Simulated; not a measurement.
`CC(C)(C)CS` + `BN` → `BNCS` + `CC(C)C`  (substitution at a C–C bond)

Computed with an electronic-structure code on PBE0-D4/def2-TZVP structures; ΔE is electronic, products minus reactants. CCSD(T)/CBS adds triple-zeta CCSD(T) − MP2 to the extrapolated MP2 energy (def2 sets, frozen cores). This one scheme is used for every species. Functionals use def2-TZVPP. HSE06 is defined as in plane-wave codes. Each species was taken in one conformer, which may not be the lowest.

`CC(C)(C)CS`:

Cartesian coordinates in Å:
```
C 1.128 -0.021 0.956
C 0.099 -0.034 -0.168
C 0.662 0.706 -1.380
C -0.228 -1.471 -0.554
C -1.173 0.710 0.257
S -2.079 0.059 1.685
H 2.062 -0.483 0.625
H 0.771 -0.579 1.825
H 1.356 1.001 1.273
H -0.060 0.727 -2.201
H 1.568 0.214 -1.744
H 0.919 1.739 -1.130
H -0.937 -1.502 -1.387
H 0.677 -2.000 -0.865
H -0.669 -2.012 0.286
H -0.951 1.764 0.441
H -1.901 0.678 -0.558
H -1.246 0.505 2.638
```

`BN`:

```xyz
6

B    -0.637    0.124    0.212
N     0.655   -0.127   -0.218
H    -1.400   -0.792    0.324
H    -0.957    1.250    0.462
H     1.347    0.593   -0.335
H     0.992   -1.048   -0.445
```

`BNCS`:

Cartesian coordinates in Å:
```
B -1.406 0.516 -0.856
N -0.494 -0.311 -0.215
C 0.882 -0.008 0.049
S 1.305 0.209 1.806
H -1.033 1.583 -1.252
H -2.529 0.134 -0.999
H -0.794 -1.204 0.146
H 1.122 0.944 -0.424
H 1.548 -0.768 -0.365
H 1.400 -1.095 2.109
```

`CC(C)C`:

Z-matrix (Å, degrees):
```
C
C 1 1.522
H 1 1.093 2 111.4
H 1 1.093 2 111.4 3 120.6
H 1 1.095 2 110.6 3 -119.7
C 2 1.522 1 111.0 3 -178.3
C 2 1.522 1 111.0 3 57.8
H 2 1.098 1 107.9 3 -60.2
H 6 1.093 2 111.4 1 178.4
H 6 1.095 2 110.6 1 -61.9
H 6 1.093 2 111.4 1 57.8
H 7 1.093 2 111.4 1 -178.3
H 7 1.095 2 110.6 1 62.0
H 7 1.093 2 111.4 1 -57.7
```

| level | ΔE (kcal/mol) | difference from CCSD(T)/CBS |
| --- | --- | --- |
| BLYP-D4 | 6.7 | -2.8 |
| r2SCANh-D4 | 8.4 | -1.1 |
| r2SCAN0-D4 | 8.6 | -0.9 |
| HSE06-D4 | 7.7 | -1.8 |
| BHLYP-D4 | 7.6 | -1.9 |
| CAM-B3LYP-D4 | 7.4 | -2.1 |
| ωB97M-V | 9.1 | -0.4 |
| PBE-QIDH | 8.8 | -0.7 |
| PBE | 5.3 | -4.2 |
| BLYP | 3.0 | -6.5 |
| r2SCAN0 | 7.9 | -1.6 |
| HSE06 | 6.2 | -3.3 |
| CAM-B3LYP | 5.7 | -3.8 |
| CCSD/def2-SVP | 8.2 | -1.3 |
| CCSD(T)/def2-SVP | 8.8 | -0.7 |
| HF/def2-QZVPP | 4.2 | -5.3 |
| CCSD(T)/CBS | 9.5 | 0 |

Largest T1 diagnostic among the species: 0.013.

At CCSD(T), def2-SVP lies −0.7 kcal/mol from the extrapolated value and def2-TZVPP −0.1 kcal/mol. Leaving LDA and LC-ωPBE aside and taking each functional with its dispersion term where it has one, the values spread over 2.4 kcal/mol, from BLYP-D4 to ωB97M-V. LDA lies +3.3 kcal/mol from PBE without D4. In def2-TZVPP, CCSD(T) changes the Hartree–Fock value by +5.1 kcal/mol (the triples alone add +0.7 kcal/mol) and MP2 changes it by +6.8 kcal/mol.

CCSD(T)/CBS has its own doubt, a few kJ/mol and more with outer-core shells, so smaller differences from it don't rank the levels.

Wall-clock times of runs on species here (6 to 18 atoms): HSE06-D4/def2-TZVPP single point, 0.65 s on 2 threads; BHLYP-D4/def2-TZVPP single point (4 runs), 0.6 to 16 s each on 2 to 4 threads, plus one NVIDIA H100 GPU for one of the runs; CCSD(T)/def2-SVP single point (4 runs), 0.35 to 13 s each on 2 to 4 threads, plus one NVIDIA H100 GPU for one of the runs; B97M-V/def2-TZVPP single point (4 runs), 1.8 to 13 s each on 2 to 4 threads, plus one NVIDIA H100 GPU for one of the runs; CCSD(T)/def2-QZVPP single point, 18 s on 2 threads; PBE0-D4/def2-TZVP vibrational analysis (3 runs), 9 s to 2.9 min each on 2 to 4 threads. They ran on various AMD EPYC and Intel Xeon processors (where recorded). Some hosts and some GPUs were shared, so the times are rough. The program was a development build.
